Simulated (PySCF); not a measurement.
PySCF job for selenium hexafluoride (F6Se), SMILES F[Se](F)(F)(F)(F)F, ωB97X/def2-TZVP. The structure is a stationary point at B3LYP-D3(BJ)/def2-SVP.

```python
import numpy as np
from pyscf import gto, scf, dft, lo
from pyscf.data import radii
from pyscf.prop.polarizability import rks as pol

mol = gto.M(
    atom='''
    F     0.00000000   -1.71693275    0.00000000
    Se    0.00000000    0.00000000    0.00000000
    F     1.71693275    0.00000000    0.00000000
    F     0.00000000    0.00000000    1.71693275
    F    -1.71693275    0.00000000    0.00000000
    F     0.00000000    0.00000000   -1.71693275
    F     0.00000000    1.71693275    0.00000000
    ''',
    basis='def2-TZVP',
    charge=0,
    spin=0,
    symmetry=True,
    max_memory=1600,
    verbose=4,
)
mf = dft.RKS(mol, xc='wb97x').density_fit(auxbasis='def2-universal-jkfit')
mf.grids.level = 3
mf.conv_tol = 1e-10
mf.max_cycle = 100
mf.kernel()
mf.analyze()

# [left out here: the lines that compute and print the populations, bond orders and multipoles]
```

It prints:

```
[...]
MO #184 (Au #7), energy= 6.96748501495416 occ= 0
MO #185 (Ag #43), energy= 6.9922418063804 occ= 0
MO #186 (Ag #44), energy= 6.99224180638047 occ= 0
MO #187 (B1u #29), energy= 7.0665728836149 occ= 0
MO #188 (B2u #29), energy= 7.06657288361487 occ= 0
MO #189 (B3u #29), energy= 7.06657288361491 occ= 0
MO #190 (B1g #18), energy= 7.13601604834522 occ= 0
MO #191 (B2g #18), energy= 7.13601604834531 occ= 0
MO #192 (B3g #18), energy= 7.13601604834526 occ= 0
MO #193 (Ag #45), energy= 7.1469345543348 occ= 0
MO #194 (Ag #46), energy= 7.14693455433494 occ= 0
MO #195 (B1u #30), energy= 7.16335163721319 occ= 0
MO #196 (B2u #30), energy= 7.16335163721322 occ= 0
MO #197 (B3u #30), energy= 7.16335163721311 occ= 0
MO #198 (Ag #47), energy= 7.59148599052767 occ= 0
MO #199 (Au #8), energy= 8.2767392726391 occ= 0
MO #200 (Au #9), energy= 8.27673927263914 occ= 0
MO #201 (B1g #19), energy= 8.29300727682411 occ= 0
MO #202 (B2g #19), energy= 8.29300727682407 occ= 0
MO #203 (B3g #19), energy= 8.29300727682413 occ= 0
MO #204 (Ag #48), energy= 8.30714386597339 occ= 0
MO #205 (B1u #31), energy= 8.32956187408237 occ= 0
MO #206 (B2u #31), energy= 8.32956187408246 occ= 0
MO #207 (B3u #31), energy= 8.32956187408242 occ= 0
MO #208 (Au #10), energy= 8.34552274197702 occ= 0
MO #209 (B1g #20), energy= 8.35820942415434 occ= 0
MO #210 (B2g #20), energy= 8.35820942415428 occ= 0
MO #211 (B3g #20), energy= 8.35820942415426 occ= 0
MO #212 (B1u #32), energy= 8.58254913630885 occ= 0
MO #213 (B2u #32), energy= 8.5825491363088 occ= 0
MO #214 (B3u #32), energy= 8.58254913630886 occ= 0
MO #215 (Ag #49), energy= 8.63872194358972 occ= 0
MO #216 (Ag #50), energy= 8.63872194358982 occ= 0
MO #217 (B1u #33), energy= 8.6598808073819 occ= 0
MO #218 (B2u #33), energy= 8.65988080738189 occ= 0
MO #219 (B3u #33), energy= 8.65988080738187 occ= 0
MO #220 (B1g #21), energy= 8.78367575968783 occ= 0
MO #221 (B2g #21), energy= 8.78367575968777 occ= 0
MO #222 (B3g #21), energy= 8.78367575968778 occ= 0
MO #223 (Ag #51), energy= 8.9361437164041 occ= 0
MO #224 (Ag #52), energy= 8.9595616940382 occ= 0
MO #225 (Ag #53), energy= 8.95956169403827 occ= 0
MO #226 (B1u #34), energy= 9.00474005124381 occ= 0
MO #227 (B2u #34), energy= 9.00474005124388 occ= 0
MO #228 (B3u #34), energy= 9.00474005124403 occ= 0
MO #229 (Ag #54), energy= 56.5677810055059 occ= 0
MO #230 (B1u #35), energy= 56.9285206972397 occ= 0
MO #231 (B2u #35), energy= 56.928520697238 occ= 0
MO #232 (B3u #35), energy= 56.9285206972385 occ= 0
MO #233 (Ag #55), energy= 57.0212791903761 occ= 0
MO #234 (Ag #56), energy= 57.0212791903766 occ= 0
 ** Mulliken pop on meta-lowdin orthogonal AOs  **
 ** Mulliken pop  **
pop of  0 F 1s            1.99997
pop of  0 F 2s            1.90779
pop of  0 F 3s            0.00521
pop of  0 F 4s            0.00078
pop of  0 F 5s            0.00006
pop of  0 F 2px           1.95528
pop of  0 F 2py           1.58977
pop of  0 F 2pz           1.95528
pop of  0 F 3px           0.00232
pop of  0 F 3py           0.00084
pop of  0 F 3pz           0.00232
pop of  0 F 4px           0.00028
pop of  0 F 4py           0.00153
pop of  0 F 4pz           0.00028
pop of  0 F 3dxy          0.00224
pop of  0 F 3dyz          0.00224
pop of  0 F 3dz^2         0.00143
pop of  0 F 3dxz          0.00004
pop of  0 F 3dx2-y2       0.00417
pop of  0 F 4dxy          0.00037
pop of  0 F 4dyz          0.00037
pop of  0 F 4dz^2         0.00025
pop of  0 F 4dxz          0.00002
pop of  0 F 4dx2-y2       0.00073
pop of  0 F 4f-3          0.00015
pop of  0 F 4f-2          0.00000
pop of  0 F 4f-1          0.00009
pop of  0 F 4f+0          0.00004
pop of  0 F 4f+1          0.00001
pop of  0 F 4f+2          0.00006
pop of  0 F 4f+3          0.00009
pop of  1 Se 1s           1.99997
pop of  1 Se 2s           1.99960
pop of  1 Se 3s           1.99874
pop of  1 Se 4s           1.11365
pop of  1 Se 5s           0.01314
pop of  1 Se 6s           0.00130
pop of  1 Se 2px          1.99998
pop of  1 Se 2py          1.99998
pop of  1 Se 2pz          1.99998
pop of  1 Se 3px          1.99978
pop of  1 Se 3py          1.99978
pop of  1 Se 3pz          1.99978
pop of  1 Se 4px          0.67627
pop of  1 Se 4py          0.67627
pop of  1 Se 4pz          0.67627
pop of  1 Se 5px          0.02359
pop of  1 Se 5py          0.02359
pop of  1 Se 5pz          0.02359
pop of  1 Se 6px          0.00391
pop of  1 Se 6py          0.00391
pop of  1 Se 6pz          0.00391
pop of  1 Se 3dxy         1.99996
pop of  1 Se 3dyz         1.99996
pop of  1 Se 3dz^2        1.99997
pop of  1 Se 3dxz         1.99996
pop of  1 Se 3dx2-y2      1.99997
pop of  1 Se 4dxy         0.02210
pop of  1 Se 4dyz         0.02210
pop of  1 Se 4dz^2        0.01601
pop of  1 Se 4dxz         0.02210
pop of  1 Se 4dx2-y2      0.01601
pop of  1 Se 5dxy         0.00174
pop of  1 Se 5dyz         0.00174
pop of  1 Se 5dz^2        0.01179
pop of  1 Se 5dxz         0.00174
pop of  1 Se 5dx2-y2      0.01179
pop of  1 Se 6dxy         0.00016
pop of  1 Se 6dyz         0.00016
pop of  1 Se 6dz^2        0.00054
pop of  1 Se 6dxz         0.00016
pop of  1 Se 6dx2-y2      0.00054
pop of  1 Se 4f-3         0.00520
pop of  1 Se 4f-2         0.00000
pop of  1 Se 4f-1         0.00499
pop of  1 Se 4f+0         0.00552
pop of  1 Se 4f+1         0.00499
pop of  1 Se 4f+2         0.00468
pop of  1 Se 4f+3         0.00520
pop of  2 F 1s            1.99997
pop of  2 F 2s            1.90779
pop of  2 F 3s            0.00521
pop of  2 F 4s            0.00078
pop of  2 F 5s            0.00006
pop of  2 F 2px           1.58977
pop of  2 F 2py           1.95528
pop of  2 F 2pz           1.95528
pop of  2 F 3px           0.00084
pop of  2 F 3py           0.00232
pop of  2 F 3pz           0.00232
pop of  2 F 4px           0.00153
pop of  2 F 4py           0.00028
pop of  2 F 4pz           0.00028
pop of  2 F 3dxy          0.00224
pop of  2 F 3dyz          0.00004
pop of  2 F 3dz^2         0.00143
pop of  2 F 3dxz          0.00224
pop of  2 F 3dx2-y2       0.00417
pop of  2 F 4dxy          0.00037
pop of  2 F 4dyz          0.00002
pop of  2 F 4dz^2         0.00025
pop of  2 F 4dxz          0.00037
pop of  2 F 4dx2-y2       0.00073
pop of  2 F 4f-3          0.00009
pop of  2 F 4f-2          0.00000
pop of  2 F 4f-1          0.00001
pop of  2 F 4f+0          0.00004
pop of  2 F 4f+1          0.00009
pop of  2 F 4f+2          0.00006
pop of  2 F 4f+3          0.00015
pop of  3 F 1s            1.99997
pop of  3 F 2s            1.90779
pop of  3 F 3s            0.00521
pop of  3 F 4s            0.00078
pop of  3 F 5s            0.00006
pop of  3 F 2px           1.95528
pop of  3 F 2py           1.95528
pop of  3 F 2pz           1.58977
pop of  3 F 3px           0.00232
pop of  3 F 3py           0.00232
pop of  3 F 3pz           0.00084
pop of  3 F 4px           0.00028
pop of  3 F 4py           0.00028
pop of  3 F 4pz           0.00153
pop of  3 F 3dxy          0.00004
pop of  3 F 3dyz          0.00224
pop of  3 F 3dz^2         0.00554
pop of  3 F 3dxz          0.00224
pop of  3 F 3dx2-y2       0.00006
pop of  3 F 4dxy          0.00002
pop of  3 F 4dyz          0.00037
pop of  3 F 4dz^2         0.00096
pop of  3 F 4dxz          0.00037
pop of  3 F 4dx2-y2       0.00002
pop of  3 F 4f-3          0.00000
pop of  3 F 4f-2          0.00000
pop of  3 F 4f-1          0.00009
pop of  3 F 4f+0          0.00023
pop of  3 F 4f+1          0.00009
pop of  3 F 4f+2          0.00001
pop of  3 F 4f+3          0.00000
pop of  4 F 1s            1.99997
pop of  4 F 2s            1.90779
pop of  4 F 3s            0.00521
pop of  4 F 4s            0.00078
pop of  4 F 5s            0.00006
pop of  4 F 2px           1.58977
pop of  4 F 2py           1.95528
pop of  4 F 2pz           1.95528
pop of  4 F 3px           0.00084
pop of  4 F 3py           0.00232
pop of  4 F 3pz           0.00232
pop of  4 F 4px           0.00153
pop of  4 F 4py           0.00028
pop of  4 F 4pz           0.00028
pop of  4 F 3dxy          0.00224
pop of  4 F 3dyz          0.00004
pop of  4 F 3dz^2         0.00143
pop of  4 F 3dxz          0.00224
pop of  4 F 3dx2-y2       0.00417
pop of  4 F 4dxy          0.00037
pop of  4 F 4dyz          0.00002
pop of  4 F 4dz^2         0.00025
pop of  4 F 4dxz          0.00037
pop of  4 F 4dx2-y2       0.00073
pop of  4 F 4f-3          0.00009
pop of  4 F 4f-2          0.00000
pop of  4 F 4f-1          0.00001
pop of  4 F 4f+0          0.00004
pop of  4 F 4f+1          0.00009
pop of  4 F 4f+2          0.00006
pop of  4 F 4f+3          0.00015
pop of  5 F 1s            1.99997
pop of  5 F 2s            1.90779
pop of  5 F 3s            0.00521
pop of  5 F 4s            0.00078
pop of  5 F 5s            0.00006
pop of  5 F 2px           1.95528
pop of  5 F 2py           1.95528
pop of  5 F 2pz           1.58977
pop of  5 F 3px           0.00232
pop of  5 F 3py           0.00232
pop of  5 F 3pz           0.00084
pop of  5 F 4px           0.00028
pop of  5 F 4py           0.00028
pop of  5 F 4pz           0.00153
pop of  5 F 3dxy          0.00004
pop of  5 F 3dyz          0.00224
pop of  5 F 3dz^2         0.00554
pop of  5 F 3dxz          0.00224
pop of  5 F 3dx2-y2       0.00006
pop of  5 F 4dxy          0.00002
pop of  5 F 4dyz          0.00037
pop of  5 F 4dz^2         0.00096
pop of  5 F 4dxz          0.00037
pop of  5 F 4dx2-y2       0.00002
pop of  5 F 4f-3          0.00000
pop of  5 F 4f-2          0.00000
pop of  5 F 4f-1          0.00009
pop of  5 F 4f+0          0.00023
pop of  5 F 4f+1          0.00009
pop of  5 F 4f+2          0.00001
pop of  5 F 4f+3          0.00000
pop of  6 F 1s            1.99997
pop of  6 F 2s            1.90779
pop of  6 F 3s            0.00521
pop of  6 F 4s            0.00078
pop of  6 F 5s            0.00006
pop of  6 F 2px           1.95528
pop of  6 F 2py           1.58977
pop of  6 F 2pz           1.95528
pop of  6 F 3px           0.00232
pop of  6 F 3py           0.00084
pop of  6 F 3pz           0.00232
pop of  6 F 4px           0.00028
pop of  6 F 4py           0.00153
pop of  6 F 4pz           0.00028
pop of  6 F 3dxy          0.00224
pop of  6 F 3dyz          0.00224
pop of  6 F 3dz^2         0.00143
pop of  6 F 3dxz          0.00004
pop of  6 F 3dx2-y2       0.00417
pop of  6 F 4dxy          0.00037
pop of  6 F 4dyz          0.00037
pop of  6 F 4dz^2         0.00025
pop of  6 F 4dxz          0.00002
pop of  6 F 4dx2-y2       0.00073
pop of  6 F 4f-3          0.00015
pop of  6 F 4f-2          0.00000
pop of  6 F 4f-1          0.00009
pop of  6 F 4f+0          0.00004
pop of  6 F 4f+1          0.00001
pop of  6 F 4f+2          0.00006
pop of  6 F 4f+3          0.00009
 [note: PySCF takes these on meta-Lowdin orbitals]
 ** Mulliken atomic charges  **
charge of    0F =     -0.43399
charge of    1Se =      2.60394
charge of    2F =     -0.43399
charge of    3F =     -0.43399
charge of    4F =     -0.43399
charge of    5F =     -0.43399
charge of    6F =     -0.43399
Dipole moment(X, Y, Z, Debye): -0.00000, -0.00000,  0.00000
Mulliken charges [-0.2272  1.3632 -0.2272 -0.2272 -0.2272 -0.2272 -0.2272] spin [0. 0. 0. 0. 0. 0. 0.]
lowdin charges [-0.0988  0.593  -0.0988 -0.0988 -0.0988 -0.0988 -0.0988] spin [0. 0. 0. 0. 0. 0. 0.]
meta_lowdin charges [-0.434   2.6039 -0.434  -0.434  -0.434  -0.434  -0.434 ] spin [0. 0. 0. 0. 0. 0. 0.]
IAO charges [-0.455   2.7298 -0.455  -0.455  -0.455  -0.455  -0.455 ] spin [0. 0. 0. 0. 0. 0. 0.]
bond order F1-Se2: Mayer 0.991, Wiberg (Lowdin) 1.374
bond order Se2-F3: Mayer 0.991, Wiberg (Lowdin) 1.374
bond order Se2-F4: Mayer 0.991, Wiberg (Lowdin) 1.374
bond order Se2-F5: Mayer 0.991, Wiberg (Lowdin) 1.374
bond order Se2-F6: Mayer 0.991, Wiberg (Lowdin) 1.374
bond order Se2-F7: Mayer 0.991, Wiberg (Lowdin) 1.374
dipole / D [-0. -0.  0.] traceless quadrupole (Buckingham) / D A [[ 0. -0. -0.]
 [-0.  0.  0.]
 [-0.  0. -0.]]
ESP charges [-0.1429  0.8576 -0.1429 -0.1429 -0.1429 -0.1429 -0.1429]
Isotropic polarizability 31.9871448155
Polarizability anisotropy 1.18596798496e-12
```

The run converged.
